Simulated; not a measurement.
Valence configurations of Es IV (all share [Rn]). Calculated with a radial shooting solver on a logarithmic mesh with Libxc functionals: scalar-relativistic Kohn-Sham, BLYP, spin-polarised, spherical densities, point nucleus; open shells are filled with parallel spins first (spin-orbit coupling, left out, can overturn this in heavy ions). Order these by energy: 5f10; 5f8 6d2; 5f8.5 6d1 7s0.5; 5f9.5 7s0.5; 5f7 6d2 7s1; 5f8 6d1.5 7s0.5; 5f9 7p1; 5f8 6d1 7p1; 5f9.5 7p0.5; 5f9 7s1.

Answer. From the lowest, in eV above it: 5f10 0.000; 5f9.5 7s0.5 4.323; 5f9.5 7p0.5 8.066; 5f9 7s1 9.635; 5f8.5 6d1 7s0.5 15.541; 5f9 7p1 17.449; 5f8 6d2 21.746; 5f8 6d1.5 7s0.5 22.056; 5f8 6d1 7p1 30.688; 5f7 6d2 7s1 37.764. NIST lists [Rn] 5f10 as the ground configuration; this level of theory agrees among the configurations tried. The energies are those of spherical high-spin densities, not of single terms.

Cost: 10 timed runs behind this took 0.51 to 0.53 s of wall time each (median 0.51 s), on one thread (processor not recorded).
